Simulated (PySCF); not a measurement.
## C3H9Cl3OSiTi

C3H9Cl3OSiTi is a molecule, neutral, singlet. The structure, one conformer, was relaxed in the gas phase by PBE0-D3(BJ)/def2-SVP. No frequency run checks that it is a minimum.

SMILES: C[Si](C)(C)[O][Ti]([Cl])([Cl])[Cl]

```tsv
atom	x (Å)	y (Å)	z (Å)
C1	0.702	1.979	0.918
Si2	0.245	0.229	0.469
C3	-1.393	-0.307	1.184
C4	1.605	-1.003	0.798
O5	0.022	0.223	-1.241
Ti6	-0.763	-0.527	-2.566
Cl7	-0.755	-2.672	-2.129
Cl8	-2.826	0.187	-2.615
Cl9	0.303	-0.078	-4.416
H10	1.632	2.283	0.414
H11	0.855	2.075	2.005
H12	-0.094	2.678	0.622
H13	-2.202	0.356	0.843
H14	-1.376	-0.293	2.285
H15	-1.634	-1.331	0.858
H16	1.346	-1.975	0.351
H17	1.751	-1.151	1.880
H18	2.561	-0.669	0.365
```

Shieldings: GIAO PBE0/pcSseg-1. Shifts are against computed references at the same level: C TMS (σ 184.4 ppm), H TMS (σ 31.27 ppm), Si TMS (σ 352.0 ppm). Core levels by delta-SCF with SCAN, pcX-2 on the ionised atom and pcseg-1 elsewhere, spin-free X2C (2p3/2 is the spin-free 2p value less a third of a first-order spin-orbit splitting); from the vacuum level, for chosen atoms.

(1) Give the shieldings and core levels atom by atom.

(2) By CAM-B3LYP/def2-SVPD (TDDFT singlets, Tamm-Dancoff triplets, ionisation by delta-SCF), where does absorption start, and what does vertical ionisation take?

Results:

(1) 
```tsv
atoms	bonded to	σ (ppm)	δ (ppm)	core level (eV)
C1	1 Si + 3 H	184.1	0.4	1s 290.44
Si2	3 C + 1 O	301.0	51.0	2p3/2 107.16
C3	1 Si + 3 H	181.6	2.8	1s 290.38
C4	1 Si + 3 H	184.8	-0.3	1s 290.38
O5	1 Si + 1 Ti	-230.6	-	1s 537.79
Ti6	3 Cl + 1 O	-669.0	-	-
Cl7	1 Ti	220.2	-	-
Cl8	1 Ti	202.7	-	-
Cl9	1 Ti	174.3	-	-
H10 H11 H12	1 C	31.01	0.26	-
H13 H14 H15	1 C	30.71	0.56	-
H16 H17 H18	1 C	30.80	0.47	-
```

Values are those of this one static structure, with the three H of a rotating XH3 group averaged; atoms that internal rotation interchanges would show their mean in an NMR spectrum.

(2) The first singlet with intensity lies at 4.73 eV (f 0.002); what lies below it is dark. The lowest singlet lies at 4.66 eV (f 0.000), the strongest of the first 6 at 4.99 eV (f 0.032), the lowest triplet at 4.41 eV; vertical ionisation takes 10.81 eV.

Cost: 3 timed runs behind this (inputs of 18 atoms) took 61 s to 12 min of wall time each, on one thread of AMD EPYC 9R14. Among them: PBE0/pcSseg-1 NMR shielding, 61 s; TDDFT CAM-B3LYP/def2-SVPD, 12 min. This isn't a like-for-like benchmark. The hosts were shared with other jobs, which can slow a run.
